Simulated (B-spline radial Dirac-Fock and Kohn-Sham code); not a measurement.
# Ionisation of each subshell: Pu⁵³⁺

System: Pu⁵³⁺ in the configuration [Kr] 4d5; nuclear rms radius 5.8948 fm (A = 244).

Input file task.json (cfg lists n, l and occupation; rrms is the nuclear radius in fm):

```json
{"items": [{
  "Z": 94,
  "q": 53,
  "cfg": [[1, 0, 2], [2, 0, 2], [2, 1, 6], [3, 0, 2], [3, 1, 6], [3, 2, 10], [4, 0, 2], [4, 1, 6], [4, 2, 5]],
  "A": 244,
  "rrms": 5.8948,
  "do": ["binding"]
}]}
```

Launch: `python xray_run.py task.json out`

Model: Dirac-Fock ΔSCF + Breit + QED. Program: a radial B-spline solver. No correlation. Energies are counted from the vacuum level.

All terms are in eV, carry their sign (relaxation lowers the binding energy) and add up to the binding energy; ⟨r⟩ is the mean radius of the orbital in the initial state.

| subshell | −ε (Koopmans) | relaxation | Gaunt | retardation | self-energy | vacuum polarisation | binding energy | ⟨r⟩ (bohr) |
| --- | --- | --- | --- | --- | --- | --- | --- | --- |
| 1s | 125479.3 | -70.92 | -576.23 | 56.31 | -372.72 | 95.98 | 124611.8 | 0.013 |
| 2s | 26078.9 | -29.47 | -72.53 | 5.84 | -61.90 | 15.41 | 25936.2 | 0.055 |
| 2p1/2 | 25240.8 | -35.14 | -120.17 | 11.28 | -6.10 | 1.95 | 25092.6 | 0.044 |
| 2p3/2 | 20971.8 | -29.01 | -76.00 | 18.10 | -5.75 | -0.45 | 20878.7 | 0.055 |
| 3s | 8707.1 | -8.04 | -15.88 | 1.37 | -14.90 | 3.70 | 8673.3 | 0.141 |
| 3p1/2 | 8333.3 | -9.15 | -25.53 | 2.05 | -1.88 | 0.52 | 8299.3 | 0.132 |
| 3p3/2 | 7308.2 | -7.29 | -16.05 | 3.95 | -1.62 | -0.14 | 7287.1 | 0.150 |
| 3d3/2 | 6732.3 | -9.64 | -11.67 | 1.12 | 0.89 | -0.16 | 6712.9 | 0.129 |
| 3d5/2 | 6527.4 | -8.90 | -8.45 | 1.23 | 0.38 | -0.15 | 6511.5 | 0.134 |
| 4s | 3977.1 | -1.29 | -5.17 | 0.54 | -4.77 | 1.19 | 3967.6 | 0.287 |
| 4p1/2 | 3801.6 | -1.44 | -8.03 | 0.72 | -0.59 | 0.17 | 3792.4 | 0.282 |
| 4p3/2 | 3470.3 | -1.14 | -5.06 | 1.37 | -0.53 | -0.05 | 3464.9 | 0.309 |
| 4d | 3177.5 | -1.25 | -2.91 | 0.50 | 0.17 | -0.05 | 3173.9 | 0.303 |

For the deepest level, K (1s), the Breit terms make up -0.417 % of the binding energy, QED -0.222 % and orbital relaxation -0.057 %.

Going to the tabulated ground configuration of the next ion removes an electron from N4,5 (4d), computed at 3173.9 eV. NIST lists 3146 ± 5 eV as the ionisation energy of this species (theoretical), -27.91 eV from the computed value. Where a p, d or f shell is open in either ion the computed value averages over both j values and all terms, while the table refers to the lowest levels; that difference holds spin-orbit splitting (largest in heavy or highly charged ions), term energies where several electrons share open shells, and correlation, and it can reach 10 % or more.
